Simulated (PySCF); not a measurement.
In(H)2(F)(AsH3) (AsFH5In), SMILES [AsH3].[F][InH2] (of its parts, which are bonded in the computed structure), neutral, multiplicity 1. Geometry: B3LYP-D3(BJ)/def2-SVP. The structure was generated by enumeration; whether it is a known compound was not checked. The def2 effective core potentials stand for the cores of In; spin–orbit coupling is left out.

Calculation: B3LYP-D3(BJ)/def2-SVP (PySCF 2.14.0).

Harmonic wavenumbers (cm⁻¹): 96, 101, 137, 207, 308, 316, 412, 537, 552, 587, 917, 1009, 1014, 1797, 1808, 2205, 2267, 2280. Rotational constants (GHz): 7.064, 1.171, 1.036; symmetry number 1.

Problem. Work out the zero-point energy and the ideal-gas rigid-rotor harmonic-oscillator thermochemistry at 298.15 K and 1 atm.

Solution. ZPE = ½ Σ hcν = ½ × 16551 cm⁻¹ = 23.66 kcal/mol. H − E(el) = 28.84 kcal/mol. Entropy in cal/(mol K): translation 41.98, rotation 28.02, vibration 17.40, total 87.40. G − E(el) = 2.78 kcal/mol. Cp = 24.97 cal/(mol K). Modes under 150 cm⁻¹ make the vibrational entropy uncertain.
